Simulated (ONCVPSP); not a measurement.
**Building the ONCV potential for radon (BLYP, fully relativistic).**

Rn (Z = 86), optimised norm-conserving Vanderbilt (ONCV), made with ONCVPSP 4.0.1 (BLYP, fully relativistic). Core [Kr] 4d10 4f14, reference 5s2 5p6 5d10 6s2 6p4 (charge +2). Waves: 5s+6s: rc 1.30 bohr, ncon 4, nbas 8, qcut 11.2 1/bohr, 2 projectors; 5p+6p: rc 1.15 bohr, ncon 5, nbas 9, qcut 10.4 1/bohr, 3 projectors, debl 1.1 Ha; 5d: rc 1.00 bohr, ncon 4, nbas 8, qcut 9.4 1/bohr, 1 projector. Local part: polynomial inside 0.90 bohr (lpopt 2, dvloc0 0 Ha). Core correction: Teter function, fcfact 3, rcfact 1.5.

Open shells are filled in proportion to 2j + 1.

Poles of the logarithmic derivatives, all-electron (AE) and pseudo (PS). s: poles at -7.6 (AE) and -7.6 (PS) Ha. p3/2: poles at -2.6 (AE) and -2.6 (PS) Ha. p1/2: poles at -4.6 (AE) and -4.6 (PS) Ha. d5/2: poles at no energy (AE) and 4.2 (PS) Ha. d3/2: poles at 4.4 (AE) and 3.7 (PS) Ha. Test radii: s 1.32, p3/2 1.17, p1/2 1.17, d5/2 1.02, d3/2 1.02 bohr.

* Cutoffs needed: 53 Ha and 184 Ha (the cutoffs (Ha) at which the residual kinetic energy of the hardest occupied pseudo-wave falls to 1 and 0.1 mHa per electron)
* Ghost test: no bound ghost flagged; GHOST(+) flags only above 600 eV
* Largest excitation error: -4.3 meV (all-electron minus pseudo) for 5s2 5p6 5d9 6s2 6p6, out of 4 test configurations
* rms error of d²Exc/dni dnj: 7.98 mHa without and 3.56 mHa with the model core

Time and hardware: the ONCVPSP run behind this took 9.6 s of wall time on one thread (processor not recorded).
